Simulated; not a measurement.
**Molecular dynamics of BClH₅OP**

Input:

```yaml
crystal:
  periodic: [false, false, false]
  atoms:
    - { symbol: B, position_ang: [-0.244734, 0.265017, 0.164491] }
    - { symbol: Cl, position_ang: [-0.197691, -0.454844, 2.253517] }
    - { symbol: H, position_ang: [0.879458, 0.012738, -0.145692] }
    - { symbol: O, position_ang: [-1.402665, -0.166255, -0.414811] }
    - { symbol: H, position_ang: [-1.327729, -1.080485, -0.714775] }
    - { symbol: P, position_ang: [-0.399371, 2.312317, 0.362981] }
    - { symbol: H, position_ang: [-1.534779, 2.577769, 1.169245] }
    - { symbol: H, position_ang: [0.579597, 2.705142, 1.307549] }
    - { symbol: H, position_ang: [-0.383586, 0.986404, 1.459294] }
basis:
  gaussian: { orbitals: "6-31G*" }
hamiltonian:
  xc: pbe0
md:
  timestep: 0.5
  n_steps: 200
  ensemble: nve
  temperature: 300.0
  initial_velocities: maxwell_boltzmann
  seed: 3930
```

Launched with:

```bash
$ dft run input.yaml --threads 1 --pin off --max-ram 2048MiB --backend cpu --events-out ev --progress --plain --runs-dir out
```

It starts at the highest image of a converged band. Of that band: Neighbouring images differ by up to 1.8 eV, so the band resolves the path poorly. A vibrational analysis at the climbing image gives one clearly imaginary mode, 704i cm⁻¹: a first-order saddle point.

Output, in part (one step line in 3, the closing report, with atoms numbered from 0):

```
md step     0: t =     0.00 fs  T =   300.0 K  F+E_penalty+E_count = -24604.19422510 eV  E_kin = 0.271446 eV  conserved = -24603.92277911 eV  (24 SCF iters)
md step     3: t =     1.50 fs  T =   224.3 K  F+E_penalty+E_count = -24604.12357843 eV  E_kin = 0.202920 eV  conserved = -24603.92065860 eV  (31 SCF iters)
md step     6: t =     3.00 fs  T =   224.9 K  F+E_penalty+E_count = -24604.12515220 eV  E_kin = 0.203518 eV  conserved = -24603.92163380 eV  (31 SCF iters)
md step     9: t =     4.50 fs  T =   228.1 K  F+E_penalty+E_count = -24604.12841132 eV  E_kin = 0.206388 eV  conserved = -24603.92202359 eV  (31 SCF iters)
md step    12: t =     6.00 fs  T =   161.2 K  F+E_penalty+E_count = -24604.06629390 eV  E_kin = 0.145823 eV  conserved = -24603.92047134 eV  (31 SCF iters)
md step    15: t =     7.50 fs  T =   202.9 K  F+E_penalty+E_count = -24604.10478211 eV  E_kin = 0.183573 eV  conserved = -24603.92120887 eV  (31 SCF iters)
md step    18: t =     9.00 fs  T =   261.1 K  F+E_penalty+E_count = -24604.15870077 eV  E_kin = 0.236292 eV  conserved = -24603.92240894 eV  (29 SCF iters)
md step    21: t =    10.50 fs  T =   243.4 K  F+E_penalty+E_count = -24604.14030285 eV  E_kin = 0.220255 eV  conserved = -24603.92004794 eV  (29 SCF iters)
md step    24: t =    12.00 fs  T =   363.9 K  F+E_penalty+E_count = -24604.25184807 eV  E_kin = 0.329229 eV  conserved = -24603.92261878 eV  (29 SCF iters)
md step    27: t =    13.50 fs  T =   382.8 K  F+E_penalty+E_count = -24604.26878310 eV  E_kin = 0.346325 eV  conserved = -24603.92245764 eV  (28 SCF iters)
md step    30: t =    15.00 fs  T =   294.8 K  F+E_penalty+E_count = -24604.18716293 eV  E_kin = 0.266761 eV  conserved = -24603.92040236 eV  (28 SCF iters)
md step    33: t =    16.50 fs  T =   377.0 K  F+E_penalty+E_count = -24604.26214288 eV  E_kin = 0.341073 eV  conserved = -24603.92106956 eV  (29 SCF iters)
md step    36: t =    18.00 fs  T =   536.5 K  F+E_penalty+E_count = -24604.40866731 eV  E_kin = 0.485477 eV  conserved = -24603.92319065 eV  (28 SCF iters)
md step    39: t =    19.50 fs  T =   566.7 K  F+E_penalty+E_count = -24604.43399460 eV  E_kin = 0.512801 eV  conserved = -24603.92119396 eV  (28 SCF iters)
md step    42: t =    21.00 fs  T =   610.3 K  F+E_penalty+E_count = -24604.47505251 eV  E_kin = 0.552229 eV  conserved = -24603.92282380 eV  (28 SCF iters)
md step    45: t =    22.50 fs  T =   545.7 K  F+E_penalty+E_count = -24604.41478396 eV  E_kin = 0.493786 eV  conserved = -24603.92099777 eV  (28 SCF iters)
md step    48: t =    24.00 fs  T =   559.8 K  F+E_penalty+E_count = -24604.42662314 eV  E_kin = 0.506477 eV  conserved = -24603.92014596 eV  (28 SCF iters)
md step    51: t =    25.50 fs  T =   755.2 K  F+E_penalty+E_count = -24604.60599680 eV  E_kin = 0.683313 eV  conserved = -24603.92268404 eV  (28 SCF iters)
md step    54: t =    27.00 fs  T =   810.9 K  F+E_penalty+E_count = -24604.65744427 eV  E_kin = 0.733731 eV  conserved = -24603.92371313 eV  (28 SCF iters)
md step    57: t =    28.50 fs  T =   684.3 K  F+E_penalty+E_count = -24604.53913484 eV  E_kin = 0.619195 eV  conserved = -24603.91993950 eV  (28 SCF iters)
md step    60: t =    30.00 fs  T =   786.9 K  F+E_penalty+E_count = -24604.63438370 eV  E_kin = 0.712004 eV  conserved = -24603.92237995 eV  (28 SCF iters)
md step    63: t =    31.50 fs  T =   877.9 K  F+E_penalty+E_count = -24604.71729976 eV  E_kin = 0.794338 eV  conserved = -24603.92296176 eV  (28 SCF iters)
md step    66: t =    33.00 fs  T =   832.3 K  F+E_penalty+E_count = -24604.67440286 eV  E_kin = 0.753110 eV  conserved = -24603.92129240 eV  (28 SCF iters)
md step    69: t =    34.50 fs  T =   821.0 K  F+E_penalty+E_count = -24604.66473441 eV  E_kin = 0.742816 eV  conserved = -24603.92191875 eV  (28 SCF iters)
md step    72: t =    36.00 fs  T =   813.9 K  F+E_penalty+E_count = -24604.65723673 eV  E_kin = 0.736388 eV  conserved = -24603.92084888 eV  (28 SCF iters)
md step    75: t =    37.50 fs  T =   933.9 K  F+E_penalty+E_count = -24604.76716820 eV  E_kin = 0.845053 eV  conserved = -24603.92211507 eV  (28 SCF iters)
md step    78: t =    39.00 fs  T =   998.4 K  F+E_penalty+E_count = -24604.82783609 eV  E_kin = 0.903370 eV  conserved = -24603.92446575 eV  (28 SCF iters)
md step    81: t =    40.50 fs  T =   803.8 K  F+E_penalty+E_count = -24604.64681142 eV  E_kin = 0.727311 eV  conserved = -24603.91950034 eV  (29 SCF iters)
md step    84: t =    42.00 fs  T =   882.8 K  F+E_penalty+E_count = -24604.72058449 eV  E_kin = 0.798762 eV  conserved = -24603.92182246 eV  (28 SCF iters)
md step    87: t =    43.50 fs  T =  1002.8 K  F+E_penalty+E_count = -24604.83174472 eV  E_kin = 0.907345 eV  conserved = -24603.92439990 eV  (28 SCF iters)
md step    90: t =    45.00 fs  T =   832.3 K  F+E_penalty+E_count = -24604.67363587 eV  E_kin = 0.753057 eV  conserved = -24603.92057861 eV  (28 SCF iters)
md step    93: t =    46.50 fs  T =   793.2 K  F+E_penalty+E_count = -24604.63863006 eV  E_kin = 0.717699 eV  conserved = -24603.92093094 eV  (29 SCF iters)
md step    96: t =    48.00 fs  T =   902.8 K  F+E_penalty+E_count = -24604.73907645 eV  E_kin = 0.816828 eV  conserved = -24603.92224867 eV  (28 SCF iters)
md step    99: t =    49.50 fs  T =   951.1 K  F+E_penalty+E_count = -24604.78310742 eV  E_kin = 0.860555 eV  conserved = -24603.92255290 eV  (28 SCF iters)
md step   102: t =    51.00 fs  T =   906.9 K  F+E_penalty+E_count = -24604.74245077 eV  E_kin = 0.820613 eV  conserved = -24603.92183729 eV  (28 SCF iters)
md step   105: t =    52.50 fs  T =   910.9 K  F+E_penalty+E_count = -24604.74544977 eV  E_kin = 0.824240 eV  conserved = -24603.92120946 eV  (28 SCF iters)
md step   108: t =    54.00 fs  T =  1028.4 K  F+E_penalty+E_count = -24604.85310438 eV  E_kin = 0.930554 eV  conserved = -24603.92254989 eV  (28 SCF iters)
md step   111: t =    55.50 fs  T =  1069.6 K  F+E_penalty+E_count = -24604.89101898 eV  E_kin = 0.967826 eV  conserved = -24603.92319255 eV  (28 SCF iters)
md step   114: t =    57.00 fs  T =   949.1 K  F+E_penalty+E_count = -24604.78009975 eV  E_kin = 0.858734 eV  conserved = -24603.92136576 eV  (28 SCF iters)
md step   117: t =    58.50 fs  T =   885.6 K  F+E_penalty+E_count = -24604.72130950 eV  E_kin = 0.801294 eV  conserved = -24603.92001556 eV  (28 SCF iters)
md step   120: t =    60.00 fs  T =  1047.5 K  F+E_penalty+E_count = -24604.87031140 eV  E_kin = 0.947804 eV  conserved = -24603.92250771 eV  (28 SCF iters)
md step   123: t =    61.50 fs  T =  1097.4 K  F+E_penalty+E_count = -24604.91771303 eV  E_kin = 0.992940 eV  conserved = -24603.92477302 eV  (28 SCF iters)
md step   126: t =    63.00 fs  T =   870.2 K  F+E_penalty+E_count = -24604.70635112 eV  E_kin = 0.787377 eV  conserved = -24603.91897378 eV  (28 SCF iters)
md step   129: t =    64.50 fs  T =   967.0 K  F+E_penalty+E_count = -24604.79768509 eV  E_kin = 0.874956 eV  conserved = -24603.92272875 eV  (28 SCF iters)
md step   132: t =    66.00 fs  T =  1046.5 K  F+E_penalty+E_count = -24604.87058304 eV  E_kin = 0.946925 eV  conserved = -24603.92365755 eV  (28 SCF iters)
md step   135: t =    67.50 fs  T =   900.5 K  F+E_penalty+E_count = -24604.73550725 eV  E_kin = 0.814820 eV  conserved = -24603.92068697 eV  (29 SCF iters)
md step   138: t =    69.00 fs  T =   873.8 K  F+E_penalty+E_count = -24604.71162751 eV  E_kin = 0.790664 eV  conserved = -24603.92096333 eV  (28 SCF iters)
md step   141: t =    70.50 fs  T =   955.6 K  F+E_penalty+E_count = -24604.78693269 eV  E_kin = 0.864657 eV  conserved = -24603.92227523 eV  (28 SCF iters)
md step   144: t =    72.00 fs  T =  1012.3 K  F+E_penalty+E_count = -24604.83808731 eV  E_kin = 0.915935 eV  conserved = -24603.92215280 eV  (28 SCF iters)
md step   147: t =    73.50 fs  T =  1000.1 K  F+E_penalty+E_count = -24604.82831458 eV  E_kin = 0.904881 eV  conserved = -24603.92343350 eV  (28 SCF iters)
md step   150: t =    75.00 fs  T =   890.3 K  F+E_penalty+E_count = -24604.72567571 eV  E_kin = 0.805539 eV  conserved = -24603.92013698 eV  (30 SCF iters)
md step   153: t =    76.50 fs  T =   981.2 K  F+E_penalty+E_count = -24604.81047015 eV  E_kin = 0.887774 eV  conserved = -24603.92269663 eV  (30 SCF iters)
md step   156: t =    78.00 fs  T =  1009.7 K  F+E_penalty+E_count = -24604.83664994 eV  E_kin = 0.913598 eV  conserved = -24603.92305232 eV  (31 SCF iters)
md step   159: t =    79.50 fs  T =   863.8 K  F+E_penalty+E_count = -24604.70304524 eV  E_kin = 0.781601 eV  conserved = -24603.92144376 eV  (31 SCF iters)
md step   162: t =    81.00 fs  T =   802.2 K  F+E_penalty+E_count = -24604.64564613 eV  E_kin = 0.725814 eV  conserved = -24603.91983224 eV  (23 SCF iters)
md step   165: t =    82.50 fs  T =   967.4 K  F+E_penalty+E_count = -24604.79884234 eV  E_kin = 0.875328 eV  conserved = -24603.92351444 eV  (31 SCF iters)
md step   168: t =    84.00 fs  T =   938.6 K  F+E_penalty+E_count = -24604.77247913 eV  E_kin = 0.849242 eV  conserved = -24603.92323744 eV  (30 SCF iters)
md step   171: t =    85.50 fs  T =   773.2 K  F+E_penalty+E_count = -24604.61903209 eV  E_kin = 0.699611 eV  conserved = -24603.91942084 eV  (24 SCF iters)
md step   174: t =    87.00 fs  T =   907.8 K  F+E_penalty+E_count = -24604.74413195 eV  E_kin = 0.821379 eV  conserved = -24603.92275268 eV  (30 SCF iters)
md step   177: t =    88.50 fs  T =   990.8 K  F+E_penalty+E_count = -24604.82007158 eV  E_kin = 0.896499 eV  conserved = -24603.92357220 eV  (31 SCF iters)
md step   180: t =    90.00 fs  T =   888.4 K  F+E_penalty+E_count = -24604.72474993 eV  E_kin = 0.803844 eV  conserved = -24603.92090598 eV  (31 SCF iters)
md step   183: t =    91.50 fs  T =   879.8 K  F+E_penalty+E_count = -24604.71778866 eV  E_kin = 0.796031 eV  conserved = -24603.92175753 eV  (31 SCF iters)
md step   186: t =    93.00 fs  T =   910.1 K  F+E_penalty+E_count = -24604.74439303 eV  E_kin = 0.823444 eV  conserved = -24603.92094921 eV  (31 SCF iters)
md step   189: t =    94.50 fs  T =  1021.2 K  F+E_penalty+E_count = -24604.84683826 eV  E_kin = 0.923990 eV  conserved = -24603.92284827 eV  (31 SCF iters)
md step   192: t =    96.00 fs  T =   991.9 K  F+E_penalty+E_count = -24604.82084505 eV  E_kin = 0.897446 eV  conserved = -24603.92339902 eV  (30 SCF iters)
md step   195: t =    97.50 fs  T =   845.2 K  F+E_penalty+E_count = -24604.68436116 eV  E_kin = 0.764743 eV  conserved = -24603.91961831 eV  (30 SCF iters)
md step   198: t =    99.00 fs  T =   983.4 K  F+E_penalty+E_count = -24604.81303597 eV  E_kin = 0.889791 eV  conserved = -24603.92324449 eV  (31 SCF iters)
md step   200: t =   100.00 fs  T =  1046.3 K  F+E_penalty+E_count = -24604.87110631 eV  E_kin = 0.946698 eV  conserved = -24603.92440833 eV  (27 SCF iters)
Total energy: -24604.87113225 eV, -904.2123363294 hartree
Atom 0 at    -0.533505     1.018509    -1.188971 Å, force     0.137588    -0.741159     1.269288 eV/Å
Atom 1 at    -0.129780    -0.922323     3.121130 Å, force    -0.416521     0.253330     0.341886 eV/Å
Atom 2 at     0.116904     0.865799    -2.188937 Å, force    -0.113349     0.324259    -0.100806 eV/Å
Atom 3 at    -1.294205    -0.030997    -0.733332 Å, force     0.217536     1.023581    -0.319538 eV/Å
Atom 4 at    -1.270536    -0.752368    -1.364522 Å, force    -0.071605    -0.386668    -0.248556 eV/Å
Atom 5 at    -0.409555     2.556817     0.043539 Å, force    -0.647752    -0.319423    -0.215468 eV/Å
Atom 6 at    -1.151664     1.900427     1.096804 Å, force     0.363855     0.226512    -0.326903 eV/Å
Atom 7 at     0.872781     2.246851     0.559793 Å, force     0.108051    -0.123648    -0.054336 eV/Å
Atom 8 at    -1.054589    -0.358911     3.845852 Å, force     0.422197    -0.256784    -0.345568 eV/Å
Dipole moment:    -0.163484    -0.344774    -0.052096 e Å
```

All steps were run. The conserved energy stayed within 0.45 meV per atom of its start (net change -0.18 meV per atom), so the integration is sound. The kinetic energy rose, since the run started high on the potential surface and went downhill. It ends in pieces (BH4OP + ClH), so much of that is their flight and rotation, not heat. A run of 0.1 ps of so small a system gives no equilibrium averages. The orbitals stay closed-shell, which can raise the energy where a bond breaks towards radicals; this wasn't checked here.

Between its relaxed ends the band would form B1–P6, Cl2–H9 and break B1–Cl2, P6–H9. These pairs go: B1–P6 2.06 → 1.98 Å, Cl2–H9 1.66 → 1.30 Å, B1–Cl2 2.21 → 4.74 Å, P6–H9 1.72 → 4.83 Å. In the last frame they stand as after the step (other bonds may differ from the relaxed reactants and products). It ends as BH4OP + ClH. Pairs count as bonded within 1.25 times the sum of covalent radii (0.12 Å more for H–H).

Last frame:

```xyz
9
Properties=species:S:1:pos:R:3
B -0.533 1.018 -1.189
Cl -0.130 -0.922 3.121
H 0.117 0.866 -2.189
O -1.294 -0.031 -0.733
H -1.270 -0.752 -1.365
P -0.410 2.557 0.043
H -1.152 1.900 1.097
H 0.873 2.247 0.560
H -1.055 -0.359 3.846
```

Run time: 13 min on 1 thread of Arm Neoverse V1, on a shared host, peak memory 0.17 GiB.
